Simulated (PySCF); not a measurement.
A side-by-side comparison of computed properties.

First species: C5H11NOSi3.
Numbering: `[CH2:1]=[C:2]([CH3:3])[O:4][Si@@H:5]1[SiH2:6][CH2:7][Si@H:8]1[C:9]#[N:10]` (hydrogens: H11, H12 on C1; H13, H14, H15 on C3; H16 on Si5; H17, H18 on Si6; H19, H20 on C7; H21 on Si8)

Second species: C9H8F2.
Geometry (GFN2-xTB, Å), atoms numbered from 1 in this order:
```xyz
19
C9H8F2 angstrom
F      3.3387   -0.1880   -0.4154
C      2.3729   -0.6655    0.4443
C      1.0750    0.0339    0.2251
C      0.2969    0.6177    1.1434
F      0.5188    0.6362    2.4659
C     -1.0227    1.0805    0.5770
C     -1.7909   -0.2007    0.8201
C     -1.6940   -1.0126   -0.2329
C     -0.9854   -0.3588   -1.3340
C      0.4469    0.1898   -1.0945
C     -0.7579    1.0703   -0.9292
H      2.2824   -1.7391    0.2348
H      2.7412   -0.5084    1.4625
H     -1.4356    1.9855    1.0133
H     -2.2210   -0.4299    1.7783
H     -2.0837   -2.0124   -0.3027
H     -1.2026   -0.6457   -2.3516
H      1.0868    0.2334   -1.9625
H     -0.9757    1.9233   -1.5493
```

Levels: PBE0/pcSseg-1 for HOMO energy, LUMO energy and HOMO–LUMO gap. Geometries: GFN2-xTB. Each species is one conformer at its optimised geometry, gas phase, non-relativistic unless stated. Electronic properties by PySCF.

Dipoles, sizes and rotational constants follow the conformer. The torsions of the flexible species, by atom-mapped SMILES:
- `[CH2:1]=[C:2]([CH3:3])[O:4][Si@@H:5]1[SiH2:6][CH2:7][Si@H:8]1[C:9]#[N:10]`: C1–C2–O4–Si5 9°, C2–O4–Si5–Si6 -78°

The conformers of `FCC1=C(F)[C@@H]2C=C[C@@H]3[C@H]1[C@@H]32` aren't listed.

```json
{"property": "HOMO energy", "column X": "-7.11 eV", "column Y": "-6.71 eV"}
{"property": "LUMO energy", "column X": "-1.76 eV", "column Y": "-0.19 eV"}
{"property": "HOMO–LUMO gap", "column X": "5.35 eV", "column Y": "6.52 eV"}
```

(1) Which column belongs to which species?

(2) How does each property change from the first species to the second?

Results:

(1) Column X is the first species and column Y the second. The first has 21 atoms and 98 electrons, the second 19 and 80.

(2) HOMO energy +0.40 eV; LUMO energy +1.57 eV; HOMO–LUMO gap +1.17 eV.

Run times: of two timed runs behind this (PBE0/pcSseg-1 NMR shielding; inputs of 19 to 21 atoms), the shorter took 95 s of wall time and the longer 1.9 min, on one thread of AMD EPYC 7R43 or Arm Neoverse N1. The hosts were shared with other jobs.
